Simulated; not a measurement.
`BB[SiH3]` + `O[SiH]1C=N1` → `BBO` + `[SiH3][SiH]1C=N1`  (redistribution)

Gas-phase electronic energies from the program, PBE0-D4/def2-TZVP geometries. CBS: MP2 limit from def2 TZ/QZ plus the TZ coupled-cluster correction, frozen cores. DFT in def2-TZVPP. One conformer a species, not always the lowest.

```json
{"level": "revPBE", "ΔE (kcal/mol)": "-10.4"}
{"level": "BLYP", "ΔE (kcal/mol)": "-9.3"}
{"level": "MP2/def2-SVP", "ΔE (kcal/mol)": "-16.7"}
{"level": "CCSD(T)/def2-TZVPP", "ΔE (kcal/mol)": "-9.0"}
```

(1) What does CCSD(T)/CBS give? (Estimate.)

Largest T1 diagnostic among the species: 0.017.

Results:

(1) Computed: -8.1 kcal/mol. The listed levels differ from it by -2.3, -1.2, -8.6, -0.9 kcal/mol.

From BLYP to BHLYP (50 % exact exchange), in def2-TZVPP and without D4, ΔE moves by +2.5 kcal/mol. At CCSD(T), def2-SVP lies −9.2 kcal/mol from the extrapolated value and def2-TZVPP −0.9 kcal/mol.

CCSD(T)/CBS has its own doubt, a few kJ/mol and more with outer-core shells, so smaller differences from it don't rank the levels.

Wall-clock times of runs on species here (7 to 9 atoms): CCSD(T)/def2-SVP single point (4 runs), 0.75 to 2.7 s each; PBE0-D4/def2-TZVP vibrational analysis (4 runs), 35 s to 2.5 min each. They ran on 2 threads of various Arm Neoverse and Intel Xeon processors. The hosts were shared with other jobs. The program was a development build.
